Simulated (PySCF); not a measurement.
C₂H₂Cl₂, SMILES C(=C\Cl)/Cl (connectivity only; charge and spin as stated), charge +1, multiplicity 2. Atoms are numbered in the order given.

```xyz
6

Cl    -0.0561     2.0990     0.0000
C      0.4625     0.5263     0.0000
C     -0.4625    -0.5263     0.0000
Cl     0.0561    -2.0990     0.0000
H      1.5472     0.3494     0.0000
H     -1.5472    -0.3494     0.0000
```
Charge +1, spin multiplicity 2.

Geometry: r2SCAN-D4/def2-SVP. The multiplicity is an assumed one; other spin states were not compared.

All values below come from CAM-B3LYP/def2-TZVPD (PySCF).

Mulliken values depend strongly on the basis, most of all with diffuse functions as here. Atomic charges (e):

| atom | meta-Löwdin | Mulliken | Mulliken spin |
|---|---|---|---|
| Cl1 | ___ | 0.09 | 0.23 |
| C2 | ___ | 0.01 | 0.28 |
| C3 | ___ | 0.01 | 0.28 |
| Cl4 | ___ | 0.09 | 0.23 |
| H5 | ___ | 0.40 | 0.00 |
| H6 | ___ | 0.40 | 0.00 |

What belongs in the gaps? (Estimate from the structure and the level; the computed values follow.)


- Cl1, meta-Löwdin: 0.30
- C2, meta-Löwdin: 0.01
- C3, meta-Löwdin: 0.01
- Cl4, meta-Löwdin: 0.30
- H5, meta-Löwdin: 0.20
- H6, meta-Löwdin: 0.20
